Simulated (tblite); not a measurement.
Parent: `[F:1][C@H:2]1[SiH2:3][CH2:4][CH2:5][SiH2:6][SiH2:7]1` with F1–C2–Si3–C4 64°, C2–Si3–C4–C5 66°, Si3–C4–C5–Si6 -69°, C4–C5–Si6–Si7 55°, C3H11FSi3.

Structures optimised with GFN2-xTB, isolated species. One conformer each, not checked by frequencies here.

| coordinate of the parent | value |
| --- | --- |
| F1–C2 | 1.407 Å |
| C2–Si3 | 1.918 Å |
| Si3–C4 | 1.904 Å |
| C4–C5 | 1.533 Å |
| C5–Si6 | 1.914 Å |
| Si6–Si7 | 2.314 Å |
| C2–Si7 | 1.927 Å |
| F1–C2–Si3 | 106.8° |
| F1–C2–Si7 | 107.0° |
| Si3–C2–Si7 | 115.5° |
| C2–Si3–C4 | 108.7° |
| Si3–C4–C5 | 115.3° |
| C4–C5–Si6 | 114.2° |
| C5–Si6–Si7 | 108.0° |
| C2–Si7–Si6 | 104.8° |

Question: How does the shared frame change in `[F:1][CH:2]([F:3])[C@@H:4]1[CH2:5][SiH2:6][SiH2:7][C@@H:8]([F:9])[SiH2:10]1` with F1–C2–C4–C5 73°, C2–C4–C5–Si6 -61°, C4–C5–Si6–Si7 -50°, C5–Si6–Si7–C8 35°, Si6–Si7–C8–F9 -161°, C4H11F3Si3? Atoms pair as F1 = F9, C2 = C8, Si3 = Si10, C4 = C4, C5 = C5, Si6 = Si6, Si7 = Si7 (parent first).

Answer: 
```csv
parent,relative,value in the relative,change
F1–C2,F9–C8,1.402 Å,-0.005
C2–Si3,C8–Si10,1.914 Å,-0.004
Si3–C4,Si10–C4,1.923 Å,+0.019
C4–C5,C4–C5,1.530 Å,-0.003
C5–Si6,C5–Si6,1.920 Å,+0.006
Si6–Si7,Si6–Si7,2.315 Å,+0.001
C2–Si7,C8–Si7,1.933 Å,+0.006
F1–C2–Si3,F9–C8–Si10,107.5°,+0.7
F1–C2–Si7,F9–C8–Si7,108.7°,+1.7
Si3–C2–Si7,Si10–C8–Si7,115.9°,+0.4
C2–Si3–C4,C8–Si10–C4,110.1°,+1.4
Si3–C4–C5,Si10–C4–C5,115.2°,-0.1
C4–C5–Si6,C4–C5–Si6,116.5°,+2.3
C5–Si6–Si7,C5–Si6–Si7,109.1°,+1.1
C2–Si7–Si6,C8–Si7–Si6,106.9°,+2.1
```

Of the parent's bonds, Si3–C4 changes most (+0.019 Å). Bonds of the relative outside the shared frame: F1–C2 1.364, C2–F3 1.357, C2–C4 1.509 Å. Point group C1 → C1.

Question: How does the shared frame change in `[N:1]#[C:2][C@@H:3]1[CH2:4][SiH2:5][SiH2:6][C@@H:7]([F:8])[SiH2:9]1` with C2–C3–C4–Si5 169°, C3–C4–Si5–Si6 58°, C4–Si5–Si6–C7 -45°, Si5–Si6–C7–F8 -71°, C4H10FNSi3? Atoms pair as F1 = F8, C2 = C7, Si3 = Si9, C4 = C3, C5 = C4, Si6 = Si5, Si7 = Si6 (parent first).

Answer: 
```tsv
parent	relative	value in the relative	change
F1–C2	F8–C7	1.407 Å	0.000
C2–Si3	C7–Si9	1.916 Å	-0.002
Si3–C4	Si9–C3	1.924 Å	+0.020
C4–C5	C3–C4	1.539 Å	+0.006
C5–Si6	C4–Si5	1.916 Å	+0.002
Si6–Si7	Si5–Si6	2.318 Å	+0.004
C2–Si7	C7–Si6	1.930 Å	+0.003
F1–C2–Si3	F8–C7–Si9	106.4°	-0.4
F1–C2–Si7	F8–C7–Si6	106.7°	-0.3
Si3–C2–Si7	Si9–C7–Si6	116.5°	+1.0
C2–Si3–C4	C7–Si9–C3	107.2°	-1.5
Si3–C4–C5	Si9–C3–C4	115.5°	+0.2
C4–C5–Si6	C3–C4–Si5	113.6°	-0.6
C5–Si6–Si7	C4–Si5–Si6	106.9°	-1.1
C2–Si7–Si6	C7–Si6–Si5	103.7°	-1.1
```

Of the parent's bonds, Si3–C4 changes most (+0.020 Å). Bonds of the relative outside the shared frame: N1≡C2 1.145, C2–C3 1.432 Å. Point group C1 → C1.

Question: How does the shared frame change in `[CH3:1][CH2:2][C@@H:3]1[CH2:4][SiH2:5][SiH2:6][C@@H:7]([F:8])[SiH2:9]1` with C1–C2–C3–C4 65°, C2–C3–C4–Si5 161°, C3–C4–Si5–Si6 57°, C4–Si5–Si6–C7 -41°, Si5–Si6–C7–F8 -74°, C5H15FSi3? Atoms pair as F1 = F8, C2 = C7, Si3 = Si9, C4 = C3, C5 = C4, Si6 = Si5, Si7 = Si6 (parent first).

Answer: 
| parent | relative | value in the relative | change |
| --- | --- | --- | --- |
| F1–C2 | F8–C7 | 1.407 Å | 0.000 |
| C2–Si3 | C7–Si9 | 1.917 Å | -0.001 |
| Si3–C4 | Si9–C3 | 1.910 Å | +0.006 |
| C4–C5 | C3–C4 | 1.536 Å | +0.003 |
| C5–Si6 | C4–Si5 | 1.912 Å | -0.002 |
| Si6–Si7 | Si5–Si6 | 2.313 Å | -0.001 |
| C2–Si7 | C7–Si6 | 1.926 Å | -0.001 |
| F1–C2–Si3 | F8–C7–Si9 | 107.1° | +0.3 |
| F1–C2–Si7 | F8–C7–Si6 | 107.2° | +0.2 |
| Si3–C2–Si7 | Si9–C7–Si6 | 115.5° | 0.0 |
| C2–Si3–C4 | C7–Si9–C3 | 108.2° | -0.5 |
| Si3–C4–C5 | Si9–C3–C4 | 113.2° | -2.1 |
| C4–C5–Si6 | C3–C4–Si5 | 114.0° | -0.2 |
| C5–Si6–Si7 | C4–Si5–Si6 | 107.5° | -0.5 |
| C2–Si7–Si6 | C7–Si6–Si5 | 104.6° | -0.2 |

Of the parent's bonds, Si3–C4 changes most (+0.006 Å). Bonds of the relative outside the shared frame: C1–C2 1.523, C2–C3 1.535 Å. Point group C1 → C1.

These are computed values.

Timing: 4 timed runs behind this (GFN2-xTB geometry optimisation; inputs of 18 to 24 atoms) took 0.68 to 2 s of wall time each, on one thread of Arm Neoverse N1 or Arm Neoverse V1. The hosts were shared with other jobs, which can slow a run.
